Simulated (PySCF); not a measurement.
Nuclear repulsion and electron count by hand

System: B$_{2}$F$_{3}$, doublet, geometry from GFN2-xTB. Level: MP2/def2-SVPD (PySCF). Sums are taken with unrounded values, so a last digit can differ.

Coordinates (Å):

```
atom         x         y         z
----  --------  --------  --------
F1     2.28801  -0.25131  -0.03784
B2     1.01482  -0.12552   0.08614
B3    -0.53657   0.05827   0.01378
F4    -1.15328   1.24668   0.14171
F5    -1.40042  -0.95800  -0.15938
```

### Question
Work out the nuclear repulsion energy and the numbers of alpha and beta electrons.

### Answer
In atomic units each pair adds Z_i Z_j / r_ij, with r in bohr (1 bohr = 0.529177 Å).
| pair | r (Å) | r (bohr) | Z_i Z_j | term (Eh) |
|---|---|---|---|---|
| F1-B2 | 1.2854 | 2.4290 | 45 | 18.5260 |
| F1-B3 | 2.8420 | 5.3705 | 45 | 8.3791 |
| F1-F4 | 3.7575 | 7.1006 | 81 | 11.4075 |
| F1-F5 | 3.7575 | 7.1006 | 81 | 11.4075 |
| B2-B3 | 1.5639 | 2.9554 | 25 | 8.4592 |
| B2-F4 | 2.5665 | 4.8499 | 45 | 9.2785 |
| B2-F5 | 2.5665 | 4.8499 | 45 | 9.2785 |
| B3-F4 | 1.3450 | 2.5417 | 45 | 17.7048 |
| B3-F5 | 1.3450 | 2.5417 | 45 | 17.7048 |
| F4-F5 | 2.2388 | 4.2308 | 81 | 19.1454 |
The sum is 131.2913 Eh; PySCF gives 131.2913 Eh. The atomic numbers add up to 37, so at charge +0 there are 37 electrons; multiplicity 2 means 1 unpaired, so 19 alpha and 18 beta.
